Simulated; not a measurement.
Program: an electronic-structure code. Geometries: PBE0-D4/def2-TZVP. ΔE: electronic, gas phase. CBS: MP2 limit from def2 TZ/QZ plus the TZ coupled-cluster correction, frozen cores. This one scheme is used for every species. DFT in def2-TZVPP. For Ge outer-core shells are correlated without core-valence functions, which leaves a few kJ/mol of doubt a bond. Scalar relativity is left out up to krypton. One conformer a species, not always the lowest.

Reaction (cleavage of the Ge–Al bond): `[GeH3][Al]1[CH2][SiH2]1` + `CNBF` → `C[N]([GeH3])BF` + `[CH2]1[AlH][SiH2]1`

```csv
level,ΔE (kcal/mol)
PBE0-D4,12.4
r2SCAN,11.6
PBE0,13.3
SCS-MP2/def2-TZVPP,6.7
```

(1) What does CCSD(T)/CBS give? (An estimate is asked.)

Largest T1 diagnostic among the species: 0.013.

## Answers

(1) The calculation gave: +9.3 kcal/mol. The listed levels differ from it by 3.1, 2.3, 4.0, -2.6 kcal/mol.

From PBE to PBE0 (25 % exact exchange), in def2-TZVPP and without D4, ΔE moves by −0.8 kcal/mol. The D4 term adds −1.8 kcal/mol with B3LYP and −0.9 kcal/mol with PBE0; it sums over pairs of atoms, weighted by their polarisabilities, and B3LYP, whose exchange is more repulsive, gets the larger term.

B3LYP here is the variant with VWN-RPA as its local correlation; programs differ in this.

CCSD(T)/CBS has its own doubt, a few kJ/mol and more with outer-core shells, so smaller differences from it don't rank the levels.

Wall times of runs on species here (8 to 12 atoms): PBE0-D4/def2-TZVPP single point (4 runs), 2.2 to 4.5 s each; PBE0-D4/def2-TZVP vibrational analysis (3 runs), 74 s to 2.8 min each. They ran on 2 to 4 threads of various AMD EPYC, Arm Neoverse and Intel Xeon processors. The hosts were shared with other jobs. The program was a development build.
